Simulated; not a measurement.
SiH2Me(NHtBu) (C₅H₁₅NSi). Charge 0, multiplicity 1. Geometry r2SCAN-D4/def2-SVP; atoms count from 1.

Cartesian coordinates in Å:
```
Si -1.205 -0.994 -1.038
H -1.824 0.004 -1.965
H -0.256 -1.805 -1.882
C -2.523 -2.133 -0.343
H -3.073 -2.634 -1.155
H -3.251 -1.569 0.262
H -2.082 -2.918 0.293
N -0.462 -0.200 0.321
C 0.729 0.661 0.326
C 0.752 1.483 -0.966
C 0.637 1.603 1.532
C 2.009 -0.185 0.422
H -0.573 -0.688 1.208
H 1.622 2.158 -0.976
H 0.828 0.833 -1.854
H -0.162 2.089 -1.060
H -0.276 2.214 1.472
H 1.510 2.273 1.585
H 0.600 1.027 2.473
H 2.087 -0.869 -0.438
H 1.998 -0.796 1.341
H 2.914 0.445 0.446
```

Estimate the Mulliken populations from the PBE0/def2-TZVP orbitals of the program.


```json
{"atom": "Si1", "charge (e)": "0.30"}
{"atom": "H2", "charge (e)": "-0.04"}
{"atom": "H3", "charge (e)": "-0.06"}
{"atom": "C4", "charge (e)": "-0.52"}
{"atom": "H5", "charge (e)": "0.14"}
{"atom": "H6", "charge (e)": "0.14"}
{"atom": "H7", "charge (e)": "0.14"}
{"atom": "N8", "charge (e)": "-0.41"}
{"atom": "C9", "charge (e)": "0.11"}
{"atom": "C10", "charge (e)": "-0.39"}
{"atom": "C11", "charge (e)": "-0.36"}
{"atom": "C12", "charge (e)": "-0.36"}
{"atom": "H13", "charge (e)": "0.20"}
{"atom": "H14", "charge (e)": "0.12"}
{"atom": "H15", "charge (e)": "0.14"}
{"atom": "H16", "charge (e)": "0.14"}
{"atom": "H17", "charge (e)": "0.13"}
{"atom": "H18", "charge (e)": "0.11"}
{"atom": "H19", "charge (e)": "0.11"}
{"atom": "H20", "charge (e)": "0.13"}
{"atom": "H21", "charge (e)": "0.11"}
{"atom": "H22", "charge (e)": "0.11"}
```
Mulliken values depend strongly on the basis.

And the Mayer bond orders between heavy atoms (over 0.3)?

Si1–C4 1.01 (1.88 Å); Si1–N8 1.16 (1.74 Å); N8–C9 0.93 (1.47 Å); C9–C10 0.98 (1.53 Å); C9–C11 0.98 (1.53 Å); C9–C12 1.00 (1.54 Å).
